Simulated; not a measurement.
`C#C[SiH](F)F` and `C#C[Si](F)(F)Cl` differ in one atom or group.

PBE0-D4/def2-TZVP geometries, multiplicity 1.

| property | `C#C[SiH](F)F` |
| --- | --- |
| zero-point energy (PBE0-D4/def2-TZVP) / kJ/mol | 90.0 |
| size of the dipole moment (PBE/def2-TZVPP) / D | 2.07 |
| ideal-gas entropy at 298 K and 1 bar (rigid rotor, harmonic PBE0-D4/def2-TZVP) / J/(mol·K) | 318 |
| HOMO–LUMO gap (B3LYP/def2-TZVPP) / eV | 7.73 |
| HOMO–LUMO gap (PBE0/def2-TZVPP) / eV | 8.21 |
| LUMO energy (ωB97M-V/def2-TZVPP) / eV | 1.26 |

(1) What does the change do to each property? (An estimate is asked.)

Results:

(1) The program gave:
| property | `C#C[Si](F)(F)Cl` | shift |
| --- | --- | --- |
| zero-point energy (PBE0-D4/def2-TZVP) / kJ/mol | 72.6 | -17.4 |
| size of the dipole moment (PBE/def2-TZVPP) / D | 2.17 | 0.10 |
| ideal-gas entropy at 298 K and 1 bar (rigid rotor, harmonic PBE0-D4/def2-TZVP) / J/(mol·K) | 348 | 30 |
| HOMO–LUMO gap (B3LYP/def2-TZVPP) / eV | 7.76 | 0.03 |
| HOMO–LUMO gap (PBE0/def2-TZVPP) / eV | 8.23 | 0.02 |
| LUMO energy (ωB97M-V/def2-TZVPP) / eV | 1.23 | -0.03 |

Dipoles are sizes alone; their direction can turn.

B3LYP here is the variant with VWN-RPA as its local correlation; programs differ in this.

Positive LUMOs are unbound, so they and the gaps depend on the basis.

Wall-clock times of runs on species here (7 atoms): PBE0-D4/def2-TZVPP single point (2 runs), 2.1 to 2.7 s each; B97M-V/def2-TZVPP single point (2 runs), 6 to 8.5 s each; PBE0-D4/def2-TZVP relaxation (2 runs), 18 to 23 s each; PBE0-D4/def2-TZVP vibrational analysis (2 runs), 67 to 84 s each. They ran on 2 to 4 threads of Arm Neoverse V2 (where recorded). Some hosts were shared with other jobs. The program was a development build.
